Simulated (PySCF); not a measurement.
C2H8N2Si2, SMILES CC1=N[SiH2][Si@H]1N. Heavy atoms are numbered as in [CH3:1][C:2]1=[N:3][SiH2:4][Si@H:5]1[NH2:6]. Hydrogens are named by the atom that carries them.

Geometry optimised at PBE0-D3(BJ)/def2-SVP. The structure was generated by enumeration; whether it is a known compound was not checked. One conformer was computed; it need not be the lowest.

Calculation: HF/def2-TZVP (PySCF).

ESP charges are fitted to the potential on shells at 1.4 to 2.0 van der Waals radii. Atomic charges (e), one atom of each kind:

```csv
atom,ESP fit,Löwdin,IAO,meta-Löwdin,Mulliken
C1 (CH3),-0.58,-0.27,-0.38,-0.30,-0.34
C2,0.50,-0.35,…,-0.03,0.02
N3,-0.58,-0.05,-0.63,-0.55,-0.45
Si4 (SiH2),0.26,0.23,…,0.58,0.36
Si5 (SiH),0.47,0.21,0.84,0.70,0.46
N6 (NH2),-1.17,-0.29,…,-0.77,-0.77
H on C1,0.16,0.12,…,0.10,0.11
H on Si4,-0.06,-0.06,…,-0.14,-0.06
H on Si5,-0.12,-0.04,-0.18,-0.14,-0.04
H on N6,0.44,0.15,0.27,0.24,0.26
```

Task: Complete the blanks. (The exact figures need the calculation; the answer reports its results.)

Result: 
- C2, IAO: -0.06
- Si4 (SiH2), IAO: 0.71
- N6 (NH2), IAO: -0.90
- H on C1, IAO: 0.13
- H on Si4, IAO: -0.18

Computed Mayer and Wiberg (Löwdin basis) orders of the bonds:
```csv
bond,Mayer,Wiberg
C1–C2,0.92,1.31
C2–N3,1.85,2.19
N3–Si4,0.97,1.19
C2–Si5,0.86,0.97
Si4–Si5,0.98,1.01
Si5–N6,1.07,1.54
```
